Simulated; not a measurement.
Reactions of C2H6GaIn, SMILES `C=[C]([GaH2])[InH2]`.

Calculated with an electronic-structure code (gas phase, PBE0-D4/def2-TZVP geometries, no zero-point term in ΔE). CCSD(T)/CBS adds triple-zeta CCSD(T) − MP2 to the extrapolated MP2 energy (def2 sets, frozen cores). This one scheme is used for every species. DFT in def2-TZVPP. Elements past krypton have def2 core potentials. For Ga, In outer-core shells are correlated without core-valence functions, which leaves a few kJ/mol of doubt a bond. Scalar relativity is left out up to krypton. Each species was taken in one conformer, which may not be the lowest.

```
                                                                       reaction  CCSD(T)/CBS(def2) (kJ/mol)
               `C=[C]([GaH2])[InH2]` + `N#CO` → `N#C[O][GaH2]` + `C=[CH][InH2]`                         -99
             `C=[C]([GaH2])[InH2]` + `N=CO` → `O/C=[N]/[GaH2]` + `C=[CH][InH2]`                         -34
       `C=[C]([GaH2])[InH2]` + `[SiH3]CS` → `[SiH3]C[S][GaH2]` + `C=[CH][InH2]`                         -99
                     `C=[C]([GaH2])[InH2]` + H–F → `[F][GaH2]` + `C=[CH][InH2]`                           ?
                    `C=[C]([GaH2])[InH2]` + H₂S → `[SH][InH2]` + `C=[CH][GaH2]`                           ?
                `C=[C]([GaH2])[InH2]` + CH₃NH₂ → `C[NH][InH2]` + `C=[CH][GaH2]`                         -35
       `C=[C]([GaH2])[InH2]` + acetaldehyde → `C[C](=O)[InH2]` + `C=[CH][GaH2]`                          14
`C=[C]([GaH2])[InH2]` + `C[S][AlH][OH]` → `C[S][AlH][O][InH2]` + `C=[CH][GaH2]`                         -69
                      `C=[C]([GaH2])[InH2]` + H–F → `C=[C](F)[GaH2]` + `[InH3]`                           ?
       `C=[C]([GaH2])[InH2]` + dimethylamine → `C[N](C)[GaH2]` + `C=[CH][InH2]`                         -56
```

Q: Fill in the missing values. (Best estimate.)

A: the program gave: `C=[C]([GaH2])[InH2]` + H–F → `[F][GaH2]` + `C=[CH][InH2]`: -89.2 kJ/mol; `C=[C]([GaH2])[InH2]` + H₂S → `[SH][InH2]` + `C=[CH][GaH2]`: -112.5 kJ/mol; `C=[C]([GaH2])[InH2]` + H–F → `C=[C](F)[GaH2]` + `[InH3]`: +74.6 kJ/mol.

Largest T1 diagnostic: 0.018, for `C[C](=O)[InH2]`.

Wall-clock times of runs on species here (2 to 12 atoms): PBE0-D4/def2-TZVPP single point (23 runs), 0.15 to 7.5 s each on 2 to 4 threads; PBE0-D4/def2-TZVP relaxation (23 runs), 0.6 s to 4.1 min each on 2 to 4 threads, plus one NVIDIA H100 GPU for one of the runs; CCSD(T)/def2-TZVPP single point (23 runs), 0.25 s to 7.8 min each on 2 to 4 threads, plus one NVIDIA H100 GPU for one of the runs; PBE0-D4/def2-TZVP vibrational analysis (22 runs), 1.2 s to 6.4 min each on 2 to 4 threads. They ran on various AMD EPYC, Arm Neoverse and Intel Xeon processors (where recorded). Some hosts and some GPUs were shared with other jobs. The program was a development build.
